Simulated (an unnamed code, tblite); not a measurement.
Cost and result up the ladder for TiBr2(NMe2)2 (C₄H₁₂Br₂N₂Ti) (21 atoms). Total charge 0; singlet. Geometry: PBE0-D4/def2-SVP.

Cartesian coordinates in Å:
```
Ti 0.871 0.687 0.504
Br 0.782 1.624 2.694
Br 2.768 1.439 -0.751
N -0.652 1.196 -0.399
C -0.748 2.626 -0.577
C -1.753 0.445 -0.935
H -0.774 2.897 -1.649
H 0.124 3.136 -0.134
H -1.652 3.032 -0.087
H -1.615 -0.628 -0.747
H -2.708 0.753 -0.468
H -1.855 0.600 -2.026
N 0.795 -1.151 0.569
C 0.547 -2.005 1.703
C 1.053 -1.842 -0.675
H -0.337 -2.646 1.530
H 0.369 -1.406 2.606
H 1.410 -2.670 1.895
H 1.220 -1.124 -1.494
H 1.957 -2.475 -0.603
H 0.201 -2.488 -0.956
```

The unnamed code on 4 threads of Arm Neoverse V1 on a shared host; xTB runs through tblite. Times are rough, summed over both states, and most runs start from the orbitals of an earlier one. PBE0-D4/def2-TZVP serves as the yardstick here, not as an exact answer. The other state is a doublet.

The xTB rows come from tblite. HOMO above LUMO, or a gap near zero within one spin, warns that the state may not be the lowest or that an electron is smeared out.

Raw xTB energies of ions are shifted by several eV.

| level | functions | wall time | vertical IE (eV) | difference from PBE0-D4/def2-TZVP (eV) | remarks |
| --- | --- | --- | --- | --- | --- |
| GFN2-xTB | 63 | – | 12.51 | 4.10 | – |
| GFN1-xTB | 75 | – | 12.93 | 4.52 | – |
| PBE-D4/def2-TZVP (with forces) | 399 | 49 s | 8.11 | -0.30 | gap within one spin near zero (+1 doublet) |
| BHLYP-D4/def2-TZVP | 399 | 2 min | 8.45 | 0.04 | – |
| PBE0-D4/def2-TZVP | 399 | 2.1 min | 8.41 | 0.00 | – |
